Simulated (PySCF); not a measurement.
## Sg⁷¹⁺: ionisation energy

Sg⁷¹⁺ [Ar] 3d10 4s2 4p5 (2P) → Sg⁷²⁺ [Ar] 3d10 4s2 4p4 (3P), as a difference of total energies. Calculation: PySCF 2.14, in an even-tempered Gaussian basis (17 s from 13 bohr⁻², ratio 2.5; 11 p from 17 bohr⁻², ratio 2.5; 7 d from 30 bohr⁻², ratio 2.5; 4 f from 81 bohr⁻², ratio 2.7; 4 g from 120 bohr⁻², ratio 2.7); no relativity, point nucleus. Correlated levels: outer shells: [Ne] frozen; virtual orbitals above 40 to 60 times the deepest correlated orbital energy dropped. The calculations carry no spin-orbit coupling.

```json
{"method": "UHF", "ionisation energy (eV)": "5327.8"}
{"method": "LDA", "ionisation energy (eV)": "5332.3"}
{"method": "PBE", "ionisation energy (eV)": "5331.5"}
{"method": "PBE0", "ionisation energy (eV)": "5331.1"}
{"method": "r2SCAN", "ionisation energy (eV)": "5330.9"}
{"method": "BHandHLYP", "ionisation energy (eV)": "5330.5"}
{"method": "BP86", "ionisation energy (eV)": "5332.5"}
{"method": "MP2 (outer shells)", "ionisation energy (eV)": "5329.3"}
{"method": "SCS-MP2 (outer shells)", "ionisation energy (eV)": "5329.1"}
```

Spin-orbit coupling is strong in these open shells (close to jj coupling). The scalar numbers leave it out and a first-order estimate fails, so it can dominate the gap to the real levels.

All relativistic terms are absent from these numbers, so their closeness to the reference says little about the methods.

For comparison: 5490 ± 60 eV (theoretical estimate listed by NIST; NIST Atomic Spectra Database, ionization energies).
